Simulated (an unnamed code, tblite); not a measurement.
Removing an electron: InMe2I (C2H6IIn). The state is a singlet with charge 0. Geometry: PBE0-D4/def2-SVP. The unnamed code, gas phase; energy differences of separate SCF runs; the oxidised species was run as a doublet alone.

```xyz
10

In    0.354    0.149    0.276
C    -0.182   -1.901    0.657
H     0.013   -2.511   -0.238
H    -1.252   -1.975    0.901
H     0.415   -2.282    1.496
C    -0.343    1.681   -1.065
H     0.286    2.574   -0.954
H    -1.386    1.937   -0.829
H    -0.300    1.326   -2.105
I     2.393    1.002    1.860
```

In the def2 sets I, In take a core potential; there is no spin–orbit coupling. The xTB rows come from tblite. Correlated methods freeze 10 core orbitals; core or outer-core shells of In, I are correlated, in sets that lack core-valence functions. The rows differ in basis, and correlated rows in double-zeta sets carry the largest basis error. In CCSD on the charge 1 doublet the largest single amplitude is 0.17, so its Hartree–Fock determinant may place the open shell otherwise than the density functionals do.

```
              level  −HOMO (eV)  vertical IE (eV)  −LUMO (eV)  HOMO–LUMO gap (eV)
           GFN1-xTB       10.48             13.18        5.95                4.53
           GFN2-xTB       10.76             13.48        7.10                3.66
r2SCAN-D4/def2-TZVP        6.11              8.69        1.86                4.25
       MP2/def2-SVP           –              8.91           –                   –
      CCSD/def2-SVP           –              8.76           –                   –
```

Estimate the rows for HF/def2-SVP, PBE-D4/def2-TZVP, PBE0-D4/def2-TZVP, CCSD(T)/def2-SVP.


```json
{"level": "HF/def2-SVP", "−HOMO (eV)": "–", "vertical IE (eV)": "8.25", "−LUMO (eV)": "–", "HOMO–LUMO gap (eV)": "–"}
{"level": "PBE-D4/def2-TZVP", "−HOMO (eV)": "5.84", "vertical IE (eV)": "8.55", "−LUMO (eV)": "2.08", "HOMO–LUMO gap (eV)": "3.76"}
{"level": "PBE0-D4/def2-TZVP", "−HOMO (eV)": "6.94", "vertical IE (eV)": "8.83", "−LUMO (eV)": "1.38", "HOMO–LUMO gap (eV)": "5.55"}
{"level": "CCSD(T)/def2-SVP", "−HOMO (eV)": "–", "vertical IE (eV)": "8.75", "−LUMO (eV)": "–", "HOMO–LUMO gap (eV)": "–"}
```

  Raw xTB energy differences between charge states are shifted by several eV; the methods need an empirical correction for them.

Wall-clock times with 10 atoms in the input: PBE-D4/def2-TZVP single point in the unnamed code (2 runs), 1.9 to 3.9 s each on 4 threads; PBE0-D4/def2-TZVP single point in the unnamed code (2 runs), 2.8 to 8 s each on 4 threads; r2SCAN-D4/def2-TZVP single point in the unnamed code (2 runs), 4.8 to 10 s each on 4 threads; CCSD(T)/def2-SVP single point in the unnamed code (2 runs), 12 to 52 s each on 4 threads. They ran on Arm Neoverse V1. The times give a sense of scale, and aren't a controlled comparison. The hosts were shared, so the times are rough. The unnamed code was a development build.
